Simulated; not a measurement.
The aim was a calculation of H$_{2}$Cl$_{3}$NTi, charge -1, doublet, geometry from GFN2-xTB (such geometries of metal compounds can be far from the true shape) (the multiplicity is a formal guess) (a gas-phase anion, which may not be bound at this level) with B3LYP/6-31G.

The program was given this input:
Input:
```yaml
crystal:
  periodic: [false, false, false]
  atoms:
    - {symbol: Ti, position_ang: [-0.15288169, -0.24068994, -0.02732358]}
    - {symbol: Cl, position_ang: [1.91035049, -0.29612671, -0.87734476]}
    - {symbol: Cl, position_ang: [0.11854514, 0.21846428, 2.13778267]}
    - {symbol: Cl, position_ang: [-1.19203690, 1.40776354, -1.11091908]}
    - {symbol: N, position_ang: [-1.13394003, -1.81277230, -0.20506932]}
    - {symbol: H, position_ang: [-0.84108855, -2.68133374, -0.65358968]}
    - {symbol: H, position_ang: [-2.08453266, -1.94580049, 0.14837338]}
basis:
  gaussian:
    orbitals: 6-31G
hamiltonian:
  xc: b3lyp
total_charge: -1
magnetization: {spin_polarized: true, initial_magnetization: 1}
accuracy: tight
```

The log (banner, timings and long lists left out):

```
Error: YAML parse error: error: line 18 column 1: unknown variant `tight`, expected one of low, medium, high
  --> <input>:18:1
   |
16 | total_charge: -1
17 | magnetization: {spin_polarized: true, initial_magnetization: 1}
18 | accuracy: tight
   | ^ unknown variant `tight`, expected one of low, medium, high
```

Why isn't this the intended calculation, and what should change?

accuracy has a value that isn't offered. The program stops before any SCF cycle: `Error: YAML parse error: error: line 18 column 1: unknown variant 'tight', expected one of low, medium, high`. Mend: low, medium or high.
```diff
 magnetization: {spin_polarized: true, initial_magnetization: 1}
-accuracy: tight
```
The mended run converges to -2286.23883 Eh.
